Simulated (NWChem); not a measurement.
```csv
,SMILES,formula,geometry optimised at
A,[OH][MoH4][OH],MoH6O2,PBE0/def2-SVP
B,O=C[Si](O)(O)O,CH4O4Si,B3LYP/6-31G* (spherical d)
C,C[O][Sn][NH2],"CH5NOSn, singlet",PBE-D3(BJ)/def2-SVP
D,[CH3][Ge][SiH3],"CH6GeSi, singlet",PBE-D3(BJ)/def2-SVP
```

Task: Rank by dipole moment, lowest first, as NWChem gives it at MPW1K/def2-SVP; def2 core potentials past Kr. Flexible species stand in one conformer each, which need not be the lowest.

Result: A (0.72 D), D (1.14 D), B (1.80 D), C (2.25 D)
